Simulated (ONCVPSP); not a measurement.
## Pseudopotential generation for Mo: ONCV, PBE, scalar-relativistic.

ONCVPSP 4.0.1 input, shortened (lines: element, Z, core and valence counts, functional; n l f; lmax; l rc ep ncon nbas qcut; lloc lpopt rc5 dvloc0; l nproj debl; icmod fcfact rcfact), PBE, scalar-relativistic:

```
  Mo 42.00    8    2        4      upf
    1    0    2.00
    2    0    2.00
    2    1    6.00
    3    0    2.00
    3    1    6.00
    3    2   10.00
    4    0    2.00
    4    1    6.00
    4    2    5.00
    5    0    1.00
    3
    0    2.45    0.00    4    8    3.40
    1    2.40    0.24    4    8    3.70
    2    1.90    0.00    4    9    9.20
    3    1.95    0.09    4    8    4.90
    4    5    1.55    4.00
    0    2    2.40
    1    1    3.70
    2    2    1.70
    3    1    2.20
    3    5.00    1.70
```

All-electron outer shells of the reference configuration (PBE, scalar-relativistic, ld1.x):

```
shell  level (eV)  outermost node (bohr)  outermost maximum (bohr)
   4p      -38.49                   0.52                      1.08
   5s       -4.09                   1.34                      2.93
   4d       -3.75                   0.53                      1.38
```

(1) Estimate the cutoffs (Ha) at which the residual kinetic energy of the hardest occupied pseudo-wave falls to 1 and 0.1 mHa per electron.

(2) What does a ghost test show?

(3) Which valence shell sets the plane-wave cutoff?

Answers

(1) 21 Ha and 26 Ha.

(2) Ghosts flagged at negative energy: s at -15.5 eV; GHOST(+) flagged for p at 19.7 eV. A true bound ghost makes a file unfit for plane-wave use.

(3) 4d: 21 Ha for 1 mHa per electron, against 3 Ha for 5s.

4 of 4 tests not solved or not reliable.

Time and hardware: the ONCVPSP run behind this took 5.4 s of wall time on one thread (processor not recorded).
